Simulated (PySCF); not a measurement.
## Two-component Hartree-Fock for Fm⁸²⁺ (fermium, charge +82)

Start: [Ar]. Calculated with PySCF 2.14 in an uncontracted even-tempered set (17 s from 35 bohr⁻², ratio 2.4; 15 p from 45 bohr⁻², ratio 2.4; 4 d from 160 bohr⁻², ratio 2.6; 4 f from 240 bohr⁻², ratio 2.6): generalised Hartree-Fock with the X2C-1e Hamiltonian and a Gaussian nucleus; one run each with spin-orbit coupling (SO) switched off, then screened by Boettger's factors.

| spinor shell | electrons | ε, spin-free (eV) | ε, screened SO (eV) | weight of nominal j (screened SO) | rms radius, screened SO (bohr) |
| --- | --- | --- | --- | --- | --- |
| 1s1/2 | 2 | -150545.6 | -150418.7 | 1.000 | 0.0133 |
| 2s1/2 | 2 | -35213.6 | -35175.6 | 1.000 | 0.0538 |
| 2p1/2 | 2 | -29850.9 | -34306.4 | 1.000 | 0.0446 |
| 2p3/2 | 4 | -29850.9 | -28380.3 | 1.000 | 0.0549 |
| 3s1/2 | 2 | -13813.9 | -13802.7 | 1.000 | 0.132 |
| 3p1/2 | 2 | -12267.6 | -13449.0 | 1.000 | 0.124 |

(1) Where does 3p3/2 lie, and what is the 3p spin-orbit splitting (screened SO)?

```json
{"quantity": "E (hartree)", "spin-free": "-25933.25211", "screened SO": "-26079.98165"}
{"quantity": "M_J", "spin-free": "0", "screened SO": "0"}
{"quantity": "⟨J²⟩", "spin-free": "0.000", "screened SO": "0.000"}
{"quantity": "⟨L²⟩", "spin-free": "0.000", "screened SO": "0.236"}
{"quantity": "⟨S²⟩", "spin-free": "0.000", "screened SO": "0.236"}
```

Breit and QED terms are absent; they matter most for the inner s and p1/2 levels.

Densities and radii are taken from the X2C orbitals without a picture-change correction, which distorts them close to the nucleus.

Without spin-orbit coupling the j labels of p, d and f shells carry no meaning; the spin-free column gives the mean over the occupied spinors of each nl shell.

Results:

(1) At -11862.4 eV, 1586.7 eV above 3p1/2.
